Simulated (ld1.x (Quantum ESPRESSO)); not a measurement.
## PBE RRKJ dataset for francium, fully relativistic all-electron reference.

ld1.x (Quantum ESPRESSO) 7.5 input, shortened:

```
&input
   title='Fr', zed=87., rel=2, dft='PBE', iswitch=3,
   config='[Rn] 6d0 7s0.5 7p0', rel_dist='average'
 /
 &inputp
   pseudotype=2, tm=.false., rho0=0.02, lloc=0,
   nlcc=.true., rcore=3.45
 /
3
7P  2  1   0.00   0.00  3.70  3.70  0.0
6D  3  2   0.00   0.00  4.20  4.20  0.0
7S  1  0   0.50   0.00  3.85  3.85  0.0
 &test
   configts(1)='6d0 7s0.5 7p0'
 /
```

Open shells are filled in proportion to 2j + 1 (rel_dist='average').

Problem. Is a potential produced?

Solution. No. ld1.x (Quantum ESPRESSO) 7.5 stopped with "compute_chi: n is too large": the Bessel-function wave could not be built (negative determinant in compute_phi), and the routine for χ then failed on it.

Run time: the calculation behind this lasted 0.65 s of wall time on one thread (processor not recorded).
